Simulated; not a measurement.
All-electron atom: At III in [Hg] 6p3. Method: scalar-relativistic Kohn-Sham, PBE, spin-polarised, spherical densities, point nucleus; open shells are filled with parallel spins first (spin-orbit coupling, left out, can overturn this in heavy ions); computed with a radial shooting solver on a logarithmic mesh with Libxc functionals.

Normalised radial functions P(r) = r R(r), r in bohr:

```
   r/bohr * 5p down (the largest magnitude, 1.26, reaches the edge; | marks zero)
0.0005908                             *
0.0006878                             *
0.0008007                             *
0.0009247                             *
 0.001076                             *
 0.001253                             *
 0.001459                             *
 0.001685                             *
 0.001961                             *
 0.002283                             *
 0.002658                             *
  0.00307                             *
 0.003574                             |*
 0.004161                             |*
 0.004844                             |*
 0.005594                             |*
 0.006512                             |*
 0.007581                             | *
 0.008826                             | *
  0.01019                             |  *
  0.01187                             |  *
  0.01381                             |   *
  0.01608                             |    *
  0.01872                             |     *
  0.02162                             |     *
  0.02517                             |      *
   0.0293                             |      *
  0.03411                             |      *
   0.0394                             |      *
  0.04586                             |     *
  0.05339                             |   *
  0.06216                             |*
  0.07178                           * |
  0.08357                        *    |
  0.09729                     *       |
   0.1133                   *         |
   0.1308                   *         |
   0.1523                     *       |
   0.1773                          *  |
   0.2064                             |   *
   0.2383                             |         *
   0.2775                             |             *
    0.323                             |              *
    0.376                             |          *
   0.4378                             |  *
   0.5056                      *      |
   0.5886            *                |
   0.6852     *                       |
   0.7977  *                          |
   0.9212   *                         |
    1.072       *                     |
    1.248             *               |
    1.453                   *         |
    1.679                       *     |
    1.954                          *  |
    2.275                            *|
    2.648                             *
    3.058                             *
    3.561                             *
    4.145                             *
    4.826                             *
    5.573                             *
    6.488                             *
    7.553                             *
```

5p down: eigenvalue -135.72 eV, 3 radial nodes at r = 0.0662, 0.190, 0.459 bohr, <r> = 0.894 bohr, 90 % of the charge inside 1.28 bohr.

The calculation behind this needed 0.3 s of wall time on one thread (processor not recorded).
